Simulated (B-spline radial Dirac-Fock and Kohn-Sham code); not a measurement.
Method: Dirac-Fock ΔSCF + Breit + QED. Computed with a radial B-spline solver. Electron correlation is not included.

Question: An atom or ion in its tabulated ground configuration has these computed binding energies (the last is its least bound level). Which is it?

```csv
level,binding energy (eV)
K,119651.2
L1,25718.6
L2,24926.4
M2,8927.8
M4,7477.6
M5,7288.6
N1,4597.5
```

Answer: U⁶³⁺: Z = 92 with 29 electrons, [Ar] 3d10 4s1. The hydrogen-like estimate √(E/Ry) = 93.8 for the K level lies 1.8 above Z (screening lowers it, relativity raises it); the outermost level, at 4597.5 eV, points to the charge.
